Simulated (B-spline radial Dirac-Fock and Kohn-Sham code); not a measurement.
Compton profile of Lr⁹⁴⁺

System: the Lr⁹⁴⁺ ion, configuration [He] 2s2 2p5.

These are calculated numbers from a radial finite-basis atomic code; the model is the impulse approximation on Dirac-Fock orbitals of the configuration average with a finite nucleus. pz is in atomic units of momentum; subshell profiles are per electron, for a selection of subshells; open shells are spread over both j values by their weights.

| pz | J total | J 2s1/2 | J 2p1/2 | J 2p3/2 |
| --- | --- | --- | --- | --- |
| 0 | 0.1163 | 0.0218 | 0.0103 | 0.0130 |
| 1.8 | 0.1160 | 0.0217 | 0.0103 | 0.0130 |
| 2 | 0.1159 | 0.0216 | 0.0103 | 0.0130 |
| 2.5 | 0.1157 | 0.0215 | 0.0103 | 0.0130 |
| 3 | 0.1155 | 0.0214 | 0.0103 | 0.0130 |
| 4 | 0.1148 | 0.0211 | 0.0103 | 0.0130 |
| 5 | 0.1140 | 0.0207 | 0.0103 | 0.0130 |
| 7 | 0.1119 | 0.0198 | 0.0103 | 0.0129 |
| 10 | 0.1075 | 0.0179 | 0.0102 | 0.0128 |
| 15 | 0.09729 | 0.0140 | 0.0100 | 0.0123 |
| 20 | 0.08477 | 0.0100 | 0.00952 | 0.0112 |
| 30 | 0.05877 | 0.00417 | 0.00780 | 0.00813 |
| 40 | 0.03833 | 0.00149 | 0.00569 | 0.00501 |
| 60 | 0.01709 | 0.000529 | 0.00251 | 0.00154 |
| 100 | 0.005340 | 0.000409 | 0.000477 | 0.000152 |

J(0) = 0.1163. The 2s1/2 subshell gives the largest part, 38 %.

Mean momentum ⟨p⟩ by subshell (a.u.): 1s1/2 142, 2s1/2 51.1, 2p1/2 65.2, 2p3/2 48.4.
